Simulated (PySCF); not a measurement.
17O chemical shifts

Theory: σ from GIAO-PBE0/pcSseg-1, coordinates at the GFN2-xTB level, in PySCF 2.14 (relativity neglected, a single conformation, gas phase, rapidly exchanging positions averaged).

Shieldings were converted by a linear fit to measured shifts: 17O: δ = 266.70 − 0.911σ (rms 10.7 ppm, 155 shifts, 12.2 ppm with the 3 outliers that the fit left out vs liquid water, solution or neat liquid). A few per cent of atoms miss by over 2 rms, more outside the fitted compound classes.

(1) Give the 17O shifts of `C=CC[SiH2]C#CC#CC=O`, `C[Si@]([SiH3])(C#N)OC=O`.

(2) Match the shifts 663.9, -9.5, -49.4 ppm to `O[Si@H]([SiH3])S[SiH3]`, `C=C(C)[SiH2]C#CC#CC=O`, `[SiH3]O[SiH2][SiH2]S`.

## Answers

(1) 
```
                                              compound                 environment  δ (ppm)
                                   C=CC[SiH2]C#CC#CC=O             aldehyde oxygen    662.9
[CH3:1][Si@:2]([SiH3:3])([C:4]#[N:5])[O:6][CH:7]=[O:8]         O8: carbonyl oxygen    365.0
[CH3:1][Si@:2]([SiH3:3])([C:4]#[N:5])[O:6][CH:7]=[O:8]  O6: oxygen bonded to C, Si    157.5
```

(2) 663.9: C=C(C)[SiH2]C#CC#CC=O (aldehyde oxygen); -9.5: O[Si@H]([SiH3])S[SiH3] (oxygen bonded to Si, H); -49.4: [SiH3]O[SiH2][SiH2]S (oxygen bonded to 2 Si).

Run times: 5 timed runs behind this (PBE0/pcSseg-1 NMR shielding; inputs of 13 to 18 atoms) needed 31 to 54 s of wall time each (median 48 s), on one thread of Arm Neoverse N1 or Arm Neoverse V1. The hosts were shared with other jobs, which can slow a run.
